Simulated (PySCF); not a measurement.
The multiplicity was assumed; other spin states weren't computed. The geometry has D7h symmetry (within 0.05 Å) and had no frequency check at the DFT level, so a distortion to lower symmetry isn't ruled out.

**C14 (charge 0, multiplicity 1)**

All values below come from PBE0-D3(BJ)/def2-SVP // B3LYP-D3(BJ)/def2-SVP in PySCF 2.14.0.

```
Quantity                                                 Result
--------------------------------------  -----------------------
HOMO                                                   -7.10 eV
dipole moment                                            0.00 D
LUMO                                                   -3.00 eV
HOMO–LUMO gap                                           4.10 eV
vertical ionisation energy (Delta-SCF)                  8.58 eV
total energy                                       -531.9949 Ha
cost                                    roughly 12 core-minutes
```

```xyz
14

C      2.8564    -0.0054    -0.0026
C      2.6447     1.2675    -0.0048
C      1.7852     2.2301    -0.0067
C      0.6581     2.8583    -0.0078
C     -0.6303     2.7866    -0.0067
C     -1.8242     2.2967    -0.0045
C     -2.5711     1.2444    -0.0010
C     -2.9325     0.0056     0.0026
C     -2.5759    -1.2346     0.0059
C     -1.8330    -2.2897     0.0082
C     -0.6410    -2.7842     0.0080
C      0.6472    -2.8608     0.0063
C      1.7768    -2.2369     0.0033
C      2.6398    -1.2775    -0.0002
```
Charge 0, spin multiplicity 1.
